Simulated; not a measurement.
# Worked example: SiH2(SiH3)Cl + C3H9BO → SiH2(OH)(SiH3) + C3H8BCl

Species: SiH2(SiH3)Cl, singlet; C3H9BO `CC(C)BO`, singlet; SiH2(OH)(SiH3) (disilanol), singlet; C3H8BCl `CC(C)BCl`, singlet. The partners trade Cl for OH: Si–Cl and B–OH bonds give way to Si–OH and B–Cl.

Shapes, held fixed at every level: PBE0-D4/def2-TZVP. Flexible molecules stand in one conformer, not always the lowest. Programs: an electronic-structure code. The zero-point and thermal change to 298 K, harmonic and unscaled (PBE0-D4/def2-TZVP), is -4.3 kJ/mol.

At CCSD(T)/CBS estimate; 1 Eh = 2625.50 kJ/mol:

| species | energy (Eh) |
| --- | --- |
| SiH2(SiH3)Cl | -1040.976292 |
| C3H9BO | -219.600436 |
| SiH2(OH)(SiH3) | -656.967893 |
| C3H8BCl | -603.588675 |

**Question.** Work out ΔH(298 K) of the reaction at this level.

**Answer.** 
1. Products less reactants: (-656.967893) + (-603.588675) − [(-1040.976292) + (-219.600436)] = 0.020160 Eh = +52.9 kJ/mol.
2. With the thermal change: +52.9 + (-4.3) = +48.6 kJ/mol.

Other levels give +47.6 (CCSD(T)/def2-TZVPP) to +62.9 kJ/mol (HF/def2-SVP). No measured value is set beside it here. The CBS estimate extrapolates MP2 from def2-TZVPP and def2-QZVPP and adds CCSD(T) − MP2 in the triple-zeta set, cores frozen.

Cost: 24 of the runs behind this (inputs of 8 to 14 atoms) took 1.2 s to 4.3 min of wall time each (median 3.8 s), on 2 to 4 threads of AMD EPYC 7R13 or Arm Neoverse V1 (where recorded), plus one NVIDIA H100 GPU for one of the runs. Some hosts and some GPUs were shared, so the times are rough. The program was a development build.
